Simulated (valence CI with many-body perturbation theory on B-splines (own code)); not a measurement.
Values are calculated unless marked as measured or tabulated.
**Cf48+: what each term of the Hamiltonian does**

Method: relativistic CI+MBPT: four valence electrons over a frozen Dirac-Fock core [Kr] 4d10, radial functions for each j: 8 s, 8 p, 9 d, 9 f, 6 g, 3 h, 2 i, with the one-electron correlation potential Σ1 (screened to all orders), the two-electron term Σ2, the three-electron term Σ3, Breit, model QED; selected single and double excitations, second order for the rest, scaled by the run's own slope (own B-spline code, finite nucleus).

No measured spectrum was set against this ion. As an estimate, large intervals hold to a few tenths of a per cent, small ones and those within an open d or f shell to about a per cent. Core correlation moves these levels by up to 11000 cm⁻¹, and in measured spectra 5 to 20 % of such shifts remained as error; rates that hang on mixing are uncertain with them. Only levels of the ground parity were solved; by the run's estimate the other parity begins above the list, which can be wrong where configurations are misplaced.

Each rung adds one term. CI alone is the Dirac-Coulomb CI over the frozen core; QED comes last and gives the full result, which names the levels. Energies are above (4f5/2^4) J=4 on the same rung, in cm⁻¹.

Levels are named by their leading jj configuration (3d3/2^4 stands for four electrons in 3d with j = 3/2), which in mixed levels can hold well under half, so a name can repeat and another be missing. Letters in brackets count levels of one name in rising energy.

```tsv
Level	CI alone	Σ1	Σ2	Σ3	Breit	QED	Full
(4f5/2^4) J=2	49930	+20	-3649	+874	+1994	-20	49150
(4f5/2^3 4f7/2) J=5 [a]	135553	+1264	+2869	+193	-5728	+590	134741
(4f5/2^4) J=0	154288	+212	-7192	+811	+3994	+18	152130
(4f5/2^3 4f7/2) J=4 [a]	165598	+1239	+1185	+280	-4527	+558	164332
(4f5/2^3 4f7/2) J=1 [a]	174535	+1284	+62	+1018	-2639	+576	174835
(4f5/2^3 4f7/2) J=6 [a]	181691	+1389	+2225	+36	-8918	+626	177050
(4f5/2^3 4f7/2) J=7	193069	+1347	+1583	-50	-10421	+597	186126
(4f5/2^3 4f7/2) J=3 [a]	190115	+1305	+279	+664	-4483	+578	188459
(4f5/2^3 4f7/2) J=2 [a]	193691	+1306	-958	+719	-3574	+576	191761
(4f5/2^3 4f7/2) J=8	200663	+1327	+1431	+206	-12211	+583	191998
(4f5/2^3 4f7/2) J=3 [b]	199794	+1320	-1585	+1058	-3269	+580	197898
(4f5/2^3 4f7/2) J=2 [b]	211173	+1378	-365	-437	-4037	+604	208316
(4f5/2^3 4f7/2) J=5 [b]	233083	+1417	-1229	+366	-6915	+608	227330
(4f5/2^3 4f7/2) J=4 [b]	261455	+1474	-3834	+2050	-5812	+620	255954
(4f5/2^3 4f7/2) J=1 [b]	280542	+1465	-4894	+1105	-1077	+606	277747
(4f5/2^3 4f7/2) J=4 [c]	299673	+1686	-3375	+806	-5676	+708	293822
(4f5/2^2 4f7/2^2) J=6 [a]	299838	+2409	+3410	+404	-10428	+1051	296684
(4f5/2^3 4f7/2) J=6 [b]	311967	+1660	-2398	+646	-8984	+738	303629
(4f5/2^3 4f7/2) J=5 [c]	324885	+1839	-3739	+904	-7026	+767	317631
(4f5/2^2 4f7/2^2) J=7 [a]	326379	+2615	+4715	+223	-14478	+1192	320645
(4f5/2^3 4f7/2) J=2 [c]	326090	+1825	-4990	+1328	-4199	+753	320807
(4f5/2^3 4f7/2) J=3 [c]	327682	+1761	-5086	+1492	-4481	+722	322091
(4f5/2^2 4f7/2^2) J=8 [a]	340153	+2621	+4287	+392	-16487	+1189	332154
(4f5/2^2 4f7/2^2) J=4 [a]	341301	+2574	+2883	+205	-9439	+1162	338686
(4f5/2^2 4f7/2^2) J=5 [a]	347320	+2513	+2344	+183	-10005	+1127	343482
(4f5/2^2 4f7/2^2) J=2 [a]	347198	+2573	+2673	+727	-7829	+1156	346499
(4f5/2^2 4f7/2^2) J=3 [a]	351531	+2600	+2160	+864	-9054	+1169	349270
(4f5/2^2 4f7/2^2) J=1 [a]	359981	+2621	+2658	+128	-8137	+1173	358423
(4f5/2^2 4f7/2^2) J=2 [b]	367222	+2528	+502	-293	-7860	+1127	363226
(4f5/2^2 4f7/2^2) J=9	376030	+2636	+2957	+663	-18586	+1174	364876
(4f5/2^2 4f7/2^2) J=8 [b]	377645	+2665	+3928	-25	-17211	+1187	368189
```

The middle columns are the shifts that each term adds.

Problem. How does the ionisation energy move along the ladder, and which term matters most?

Solution. CI alone 2519.7, + Σ1 2523.7, + Σ2 2534.9, + Σ3 2534.9, + Breit 2533.7, + QED 2533.9 eV. The largest step is Σ2, 11.2 eV. NIST lists 2490 ± 120 eV (theoretical).

Timing: the run behind this took 3.6 min of wall time on one thread of Intel Xeon at 2.3 GHz. The host was shared with other jobs, which can slow a run.
